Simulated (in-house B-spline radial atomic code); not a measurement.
Radial electron density of Pa⁴⁺, [Rn] 5f1. Computed with an all-electron radial atomic-structure program (B-spline basis): scalar-relativistic (X2C) LDA exchange-only, spin-polarised, spherical fractional occupations, Fermi nucleus of rms radius 5.69952 fm.

One-electron X2C: radii and densities carry no picture-change correction, so inner-shell <1/r> comes out high (for 1s by about 2 % at Z = 33, 5 % at 54, 10 % at 75, 30 % at 118) and <r> low.

Columns: r (bohr), 4πr²n(r) (electrons per bohr), bar.

```
 0.00022    5.919 #
0.000273    7.778 ##
 0.00034    10.19 ###
0.000423    13.26 ###
0.000526    17.14 ####
0.000654    22.03 #####
0.000813    28.12 #######
 0.00101    35.61 #########
 0.00126    44.89 ###########
 0.00156    55.56 ##############
 0.00194    68.16 #################
 0.00242    82.48 ####################
 0.00301    97.54 ########################
 0.00374    112.4 ############################
 0.00465    125.7 ###############################
 0.00578    135.4 #################################
 0.00719    139.7 ##################################
 0.00895    137.4 ##################################
  0.0111    129.6 ################################
  0.0138    119.8 ##############################
  0.0172    114.5 ############################
  0.0214    120.6 ##############################
  0.0266    139.9 ###################################
  0.0331    164.5 #########################################
  0.0412    178.2 ############################################
  0.0512    169.5 ##########################################
  0.0637    147.8 ####################################
  0.0792    140.2 ###################################
  0.0984    157.7 #######################################
   0.122    170.5 ##########################################
   0.152    146.3 ####################################
   0.189    109.3 ###########################
   0.235      107 ##########################
   0.293    121.9 ##############################
   0.364    103.6 ##########################
   0.453     63.6 ################
   0.563    42.21 ##########
     0.7    36.66 #########
   0.871    27.59 #######
    1.08    17.11 ####
    1.35    11.25 ###
    1.68    7.838 ##
    2.08    4.284 #
    2.59    1.488 
    3.22   0.3038 
    4.01  0.03234 
    4.98 0.001711 
     6.2 3.866e-05
```

On this grid the curve has 4 maxima, near 0.00719, 0.0412, 0.122, 0.293 bohr.

The 5f up radial function P(r) = rR(r), positive near the nucleus:

```tsv
r (bohr)	P
0.0214	0.001688
0.0331	0.007172
0.0512	0.02732
0.0792	0.08823
0.122	0.2222
0.189	0.3978
0.293	0.3957
0.453	-0.0114
0.7	-0.6216
1.08	-0.9021
1.68	-0.6887
2.59	-0.3056
4.01	-0.06278
6.2	-0.003906
```

The calculation behind this took 0.19 s of wall time on one thread (processor not recorded).
